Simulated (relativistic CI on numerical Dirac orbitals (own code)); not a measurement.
# Energy levels of Fr LXXIX

Method of calculation: Dirac-Coulomb-Breit CI, orbitals from a KLI potential per configuration, model QED, unscaled Slater integrals (own radial code, finite nucleus).

Configurations in the expansion (outside the closed core 1s2): 2s2 2p5, 2s 2p6, 2s2 2p4 3s, 2p6 3s, 2s2 2p4 3p, 2p6 3p, 2s2 2p4 3d, 2p6 3d, 2s 2p5 3s, 2s 2p5 3p, 2s 2p5 3d, 2s2 2p4 4s, 2s2 2p4 4p, 2s2 2p4 4d, 2s2 2p4 4f, 2s2 2p3 3s2. Levels of other configurations are missing.

The lowest level is 2s2 2p5 2P°_3/2, with 100 % of that term; Hund's rules for 2s2 2p5 give 2P° with J = 3/2, in agreement.

```tsv
No.	Configuration	Term	J	E (eV)	%	Next component (%)	jj configuration (%)
1	2s2 2p5	2P°	3/2	0.0	100		2p3/2^3 (100)
2	2s2 2p5	2P°	1/2	2980.2	100		2p1/2 2p3/2^4 (100)
3	2s 2p6	2S	1/2	3604.1	100		2s (100)
4	2s2 2p4 3s	4P	5/2	11709.3	68	32 2D	2p3/2^2 3s (100)
5	2s2 2p4 3s	2P	3/2	11723.2	56	33 2D	2p3/2^2 3s (100)
6	2s2 2p4 3s	2S	1/2	11792.9	66	23 4P	2p3/2^2 3s (100)
7	2s2 2p4 3p	4P°	3/2	11888.3	30	26 2P°	2p3/2^2 3p1/2 (100)
8	2s2 2p4 3p	2D°	5/2	11889.2	37	26 4D°	2p3/2^2 3p1/2 (100)
9	2s2 2p4 3p	2P°	1/2	11966.8	74	19 4D°	2p3/2^2 3p1/2 (100)
10	2s2 2p4 3p	4D°	7/2	12733.3	67	33 2F°	2p3/2^2 3p3/2 (100)
11	2s2 2p4 3p	2D°	5/2	12733.8	51	39 4P°	2p3/2^2 3p3/2 (100)
12	2s2 2p4 3p	2P°	1/2	12735.0	51	37 2S°	2p3/2^2 3p3/2 (100)
13	2s2 2p4 3p	2P°	3/2	12796.4	48	28 2D°	2p3/2^2 3p3/2 (100)
14	2s2 2p4 3p	2P°	3/2	12829.7	71	12 4D°	2p3/2^2 3p3/2 (100)
15	2s2 2p4 3d	4D	3/2	12913.7	32	31 2D	2p3/2^2 3d3/2 (100)
16	2s2 2p4 3d	2F	7/2	12914.4	38	29 2G	2p3/2^2 3d3/2 (100)
17	2s2 2p4 3d	4D	5/2	12915.5	32	28 2F	2p3/2^2 3d3/2 (99)
18	2s2 2p4 3d	4P	1/2	12920.4	53	25 2P	2p3/2^2 3d3/2 (100)
19	2s2 2p4 3d	2D	3/2	12994.9	70	17 4F	2p3/2^2 3d3/2 (99)
20	2s2 2p4 3d	2F	7/2	13101.7	50	40 4D	2p3/2^2 3d5/2 (100)
21	2s2 2p4 3d	4F	9/2	13101.8	67	33 2G	2p3/2^2 3d5/2 (100)
22	2s2 2p4 3d	2P	1/2	13119.8	63	21 2S	2p3/2^2 3d5/2 (100)
23	2s2 2p4 3d	2D	5/2	13149.1	52	20 4P	2p3/2^2 3d5/2 (100)
24	2s2 2p4 3d	2P	3/2	13150.0	47	32 2D	2p3/2^2 3d5/2 (99)
25	2s2 2p4 3d	2D	5/2	13197.7	70	10 4D	2p3/2^2 3d5/2 (100)
26	2s2 2p4 3s	4P	3/2	14707.0	88	11 2P	2p1/2 2p3/2^3 3s (100)
27	2s2 2p4 3s	2P	1/2	14719.2	67	33 4P	2p1/2 2p3/2^3 3s (100)
28	2s2 2p4 3s	2D	5/2	14726.5	68	32 4P	2p1/2 2p3/2^3 3s (100)
29	2s2 2p4 3s	2D	3/2	14735.2	66	34 2P	2p1/2 2p3/2^3 3s (100)
30	2s2 2p4 3p	4P°	1/2	14878.1	51	27 4D°	2p1/2 2p3/2^3 3p1/2 (100)
31	2s2 2p4 3p	4D°	3/2	14884.2	54	22 2D°	2p1/2 2p3/2^3 3p1/2 (100)
32	2s2 2p4 3p	2F°	5/2	14896.9	52	30 2D°	2p1/2 2p3/2^3 3p1/2 (100)
33	2s2 2p4 3p	2P°	3/2	14956.5	46	25 2D°	2p1/2 2p3/2^3 3p1/2 (100)
34	2s 2p5 3s	4P°	5/2	15242.0	100		2s 2p3/2^3 3s (100)
35	2s 2p5 3s	2P°	3/2	15278.1	72	27 4P°	2s 2p3/2^3 3s (100)
36	2s 2p5 3s	2P°	1/2	15361.1	88	12 4P°	2s 2p3/2^3 3s (99)
37	2s 2p5 3s	2P°	3/2	15373.4	80	19 4P°	2s 2p3/2^3 3s (100)
38	2s 2p5 3p	2D	5/2	15427.3	44	39 4D	2s 2p3/2^3 3p1/2 (100)
39	2s 2p5 3p	4P	3/2	15427.5	44	29 4S	2s 2p3/2^3 3p1/2 (100)
40	2s 2p5 3p	2P	1/2	15534.6	42	30 2S	2s 2p3/2^3 3p1/2 (100)
41	2s 2p5 3p	2D	3/2	15535.8	59	20 4D	2s 2p3/2^3 3p1/2 (100)
42	2s2 2p4 3p	4D°	5/2	15730.5	55	31 4P°	2p1/2 2p3/2^3 3p3/2 (100)
43	2s2 2p4 3p	2P°	1/2	15736.3	38	28 4P°	2p1/2 2p3/2^3 3p3/2 (100)
44	2s2 2p4 3p	2D°	3/2	15738.0	54	23 4P°	2p1/2 2p3/2^3 3p3/2 (100)
45	2s2 2p4 3p	2F°	7/2	15746.6	67	33 4D°	2p1/2 2p3/2^3 3p3/2 (100)
```

Energies count from the lowest computed level; ° marks odd parity. Filled j subshells are mostly left out of the jj labels.

The mean weight of the leading LS term, summed over parents, in these 45 levels is 61 %, and that of the leading jj configuration (from the same eigenvectors) 100 %, so jj coupling describes them better and the LS labels are nominal.

At this charge energies of transitions that change n are usually good to better than 1 %, and those within a shell (Δn = 0) to a few per cent.

LS names give the leading component of a level, which can be under half, so a name can repeat, a term be missing and a line seem to break the LS rules.

Cost: the calculation behind this took 0.73 s (wall time) on one thread (processor not recorded).
